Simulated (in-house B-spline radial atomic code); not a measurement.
Ionisation energies along the 65-electron series, configuration 1s2 2s2 2p6 3s2 3p6 3d10 4s2 4p6 4d10 4f14 5s2 5p1/2(2) 5p3/2(1), as differences of self-consistent energies. Dirac energy differences include first-order Breit, QED and recoil terms. NIST's values go from ground level to ground level; the uncertainty of those that are theory runs from under 0.1 % in few-electron ions to several per cent in heavy many-electron ones. Computed with an all-electron radial atomic-structure program (B-spline basis): Dirac-Hartree-Fock, jj configuration that fills j = l - 1/2 first, finite nuclei.

A number in brackets counts the electrons of a j subshell.

```
  ion          configuration after  ionisation energy (eV)  IE/(q+1)² (eV)  -ε less Coulomb ΔSCF (eV)  Breit and QED recoil part (eV)  tabulated value (eV)  computed minus tabulated (eV)
  W9+  [Kr] 4d10 4f14 5s2 5p1/2(2)                   176.4          1.7642                     0.5077                        -0.14683                   179                           -2.6
Re10+  [Kr] 4d10 4f14 5s2 5p1/2(2)                       ?               ?                          ?                               ?                     ?                              ?
Os11+  [Kr] 4d10 4f14 5s2 5p1/2(2)                   227.7          1.5813                    0.47837                        -0.18725                   235                           -7.3
Ir12+  [Kr] 4d10 4f14 5s2 5p1/2(2)                   255.3          1.5104                    0.46867                        -0.21011                   264                           -8.7
Pt13+  [Kr] 4d10 4f14 5s2 5p1/2(2)                   284.1          1.4493                    0.46119                        -0.23472                   293                           -8.9
Au14+  [Kr] 4d10 4f14 5s2 5p1/2(2)                   314.1          1.3961                    0.45542                        -0.26111                   324                           -9.9
Hg15+  [Kr] 4d10 4f14 5s2 5p1/2(2)                       ?               ?                          ?                               ?                     ?                              ?
Tl16+  [Kr] 4d10 4f14 5s2 5p1/2(2)                   377.9          1.3076                    0.44759                        -0.31929                   392                          -14.1
Pb17+  [Kr] 4d10 4f14 5s2 5p1/2(2)                   411.6          1.2704                    0.44506                        -0.35114                   427                          -15.4
Bi18+  [Kr] 4d10 4f14 5s2 5p1/2(2)                   446.5          1.2369                    0.44322                        -0.38487                   464                          -17.5
Po19+  [Kr] 4d10 4f14 5s2 5p1/2(2)                   482.7          1.2066                    0.44195                        -0.42053                   502                          -19.3
At20+  [Kr] 4d10 4f14 5s2 5p1/2(2)                   520.0          1.1791                    0.44115                        -0.45813                   540                          -20.0
Rn21+  [Kr] 4d10 4f14 5s2 5p1/2(2)                   558.5           1.154                    0.44075                        -0.49771                   580                          -21.5
Fr22+  [Kr] 4d10 4f14 5s2 5p1/2(2)                   598.2          1.1309                    0.44067                        -0.53934                   620                          -21.8
Ra23+  [Kr] 4d10 4f14 5s2 5p1/2(2)                   639.2          1.1097                    0.44089                        -0.58302                   660                          -20.8
Ac24+  [Kr] 4d10 4f14 5s2 5p1/2(2)                   681.3          1.0901                    0.44135                        -0.62881                   710                          -28.7
Th25+  [Kr] 4d10 4f14 5s2 5p1/2(2)                   724.6          1.0719                    0.44203                        -0.67677                   750                          -25.4
Pa26+  [Kr] 4d10 4f14 5s2 5p1/2(2)                       ?               ?                          ?                               ?                     ?                              ?
 U27+  [Kr] 4d10 4f14 5s2 5p1/2(2)                   814.8          1.0393                    0.44389                        -0.77929                   840                          -25.2
Np28+  [Kr] 4d10 4f14 5s2 5p1/2(2)                   861.7          1.0246                    0.44505                        -0.83391                   880                          -18.3
Pu29+  [Kr] 4d10 4f14 5s2 5p1/2(2)                   909.8          1.0108                    0.44632                        -0.89091                   930                          -20.2
```

**Question.** Fill in the row of Re10+.

**Answer.** ionisation energy (eV): 201.4; IE/(q+1)² (eV): 1.6646; -ε less Coulomb ΔSCF (eV): 0.49102; Breit and QED recoil part (eV): -0.16615; tabulated value (eV): 208; computed minus tabulated (eV): -6.6.

**Question.** Fill in the row of Hg15+.

**Answer.** ionisation energy (eV): 345.4; IE/(q+1)² (eV): 1.3492; -ε less Coulomb ΔSCF (eV): 0.45098; Breit and QED recoil part (eV): -0.28929; tabulated value (eV): 357; computed minus tabulated (eV): -11.6.

**Question.** Fill in the row of Pa26+.

**Answer.** ionisation energy (eV): 769.1; IE/(q+1)² (eV): 1.055; -ε less Coulomb ΔSCF (eV): 0.44288; Breit and QED recoil part (eV): -0.7269; tabulated value (eV): 790; computed minus tabulated (eV): -20.9.

Time and hardware: 42 timed runs behind this took 0.62 to 2.5 s of wall time each (median 1.1 s), on one thread (processor not recorded).
